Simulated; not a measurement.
Harmonic frequencies (cm⁻¹) at PBE0-D4/def2-TZVP from the program: 185, 204, 375, 504, 548, 747, 815, 829, 886, 1013, 1037, 1145, 1319, 1420, 1850, 2776, 3256, 3670.

Question: Which molecule is it?
A. `F/C=C1/BN1`
B. `FB1C=NC1`
C. `[SiH3][O][SbH2]`
D. `FB1CC=N1`

Answer: A.

Wall times of runs on species here: PBE0-D4/def2-TZVP vibrational analysis (4 runs), 89 s to 1.9 min each. They ran on 2 threads of various Arm Neoverse and Intel Xeon processors. Shared hosts; development build.
